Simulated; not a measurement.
`[F][GeH2][GeH3]` + `N[CH2][GeH3]` → `[F][GeH2][CH2][GeH3]` + `[NH2][GeH3]`  (redistribution)

Isolated molecules relaxed with PBE0-D4/def2-TZVP; ΔE leaves out vibrations. CCSD(T)/CBS adds triple-zeta CCSD(T) − MP2 to the extrapolated MP2 energy (def2 sets, frozen cores). For Ge outer-core shells are correlated without core-valence functions, which leaves a few kJ/mol of doubt a bond. Scalar relativity is left out up to krypton. One conformer a species, not always the lowest.

```json
{"level": "HF/def2-TZVPP", "ΔE (eV)": "-0.69"}
{"level": "HF/CBS(def2)", "ΔE (eV)": "-0.69"}
```

(1) What does CCSD(T)/CBS give? (Estimate.)

Largest T1 diagnostic among the species: 0.012.

Results:

(1) The calculation gave: -0.69 eV. The listed levels differ from it by 0.00, 0.00 eV.

From PBE to PBE0 (25 % exact exchange), in def2-TZVPP and without D4, ΔE moves by −0.06 eV.

CCSD(T)/CBS has its own doubt, a few kJ/mol and more with outer-core shells, so smaller differences from it don't rank the levels.

Wall times of runs on species here: PBE0-D4/def2-TZVP vibrational analysis (3 runs), 38 s to 2 min each. They ran on 2 to 4 threads of Arm Neoverse V2 or Intel Xeon Platinum 8488C (where recorded). Some shared hosts; development build.
